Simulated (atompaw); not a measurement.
## Building the PAW (atompaw) potential for bismuth (Bi) (LDA (PW92), scalar-relativistic).

```
Element                 : bismuth (Bi)
Generator               : atompaw 4.2.0.5
Type                    : PAW
Functional              : LDA (PW92)
Relativity              : scalar-relativistic
Frozen core             : [Kr] 4d10 4f14 5s2
Valence charge          : 21
Reference configuration : 5p6 5d10 6s2 6p3
Partial waves           : 6s (bound): rc 1.75 bohr; 6s channel at 2.3 Ry: rc 1.75 bohr; 5p (bound): rc 1.20 bohr; 6p (bound): rc 1.55 bohr; 5d (bound): rc 1.75 bohr; 5d channel at -1.5 Ry: rc 1.75 bohr
Local potential         : bessel scheme, radius 1.20 bohr
Core correction         : smooth core density matched at 1.60 bohr
Augmentation charge     : besselshape compensation charge, radius 1.65 bohr; PAW radius 1.75 bohr; waves and projectors: custom rrkj gramschmidtortho
```

All-electron outer shells of the reference configuration (LDA (PW92), scalar-relativistic, ld1.x):

```json
{"shell": "5s", "level (eV)": "-158.03", "outermost node (bohr)": "0.44", "outermost maximum (bohr)": "0.77"}
{"shell": "4f", "level (eV)": "-152.95", "outermost node (bohr)": "–", "outermost maximum (bohr)": "0.34"}
{"shell": "5p", "level (eV)": "-95.96", "outermost node (bohr)": "0.48", "outermost maximum (bohr)": "0.86"}
{"shell": "5d", "level (eV)": "-27.19", "outermost node (bohr)": "0.51", "outermost maximum (bohr)": "1.03"}
{"shell": "6s", "level (eV)": "-14.76", "outermost node (bohr)": "0.98", "outermost maximum (bohr)": "1.86"}
{"shell": "6p", "level (eV)": "-4.77", "outermost node (bohr)": "1.14", "outermost maximum (bohr)": "2.44"}
```

Does the generator finish with these settings?

No. atompaw 4.2.0.5 stopped with "atompaw: The overlap operator has at least one negative eigenvalue!": the overlap operator built from these waves and projectors is not positive definite.

Cost: the atompaw run behind this lasted 23 s of wall time on one thread (processor not recorded).
